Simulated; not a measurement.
The numbers below are computed, except where a source is named.
All-electron atom: Zr XXIV in [Ne] 3s1.75 3p5.25 (fractional occupations, a model configuration). Level of theory: scalar-relativistic Kohn-Sham, LDA (Slater exchange, Perdew-Wang correlation), spin-polarised, spherical densities, finite nucleus; open shells are filled with parallel spins first (spin-orbit coupling, left out, can overturn this in heavy ions); Fermi nuclear charge, rms radius 4.2694 fm (a radial shooting solver on a logarithmic mesh with Libxc functionals).

Normalised radial functions P(r) = r R(r), r in bohr:

r         3s down   3d up
0.003791   0.2763  0.0001
0.004743   0.3285  0.0002
0.005886   0.3841  0.0004
0.007364   0.4455  0.0007
0.00914    0.5051  0.0013
0.01143    0.5618  0.0025
0.01419    0.6034  0.0046
0.01775    0.6211  0.0085
0.02221    0.5975  0.0156
0.02757    0.5189  0.0276
0.03449    0.3629  0.0492
0.0428     0.1321  0.0844
0.05355   -0.1834  0.1441
0.067     -0.5402  0.2391
0.08315   -0.8533  0.3765
0.104     -1.0383  0.5779
0.1291    -0.9691  0.8314
0.1615    -0.5632  1.1394
0.2021     0.1499  1.4464
0.2508     0.9503  1.6674
0.3138     1.5989  1.7293
0.3894     1.7977  1.5707
0.4872     1.5114  1.2020
0.6046     0.9663  0.7604
0.7564     0.4399  0.3654
0.9464     0.1360  0.1265
1.175      0.0282  0.0309

3s down: eigenvalue -1209.3 eV, 2 radial nodes at r = 0.0473, 0.194 bohr, <r> = 0.408 bohr, 90 % of the charge inside 0.594 bohr. 3d up (empty): eigenvalue -1012.7 eV, 0 radial nodes, <r> = 0.358 bohr, 90 % of the charge inside 0.549 bohr.

Run time: the run behind this took 0.1 s (wall time) on one thread (processor not recorded).
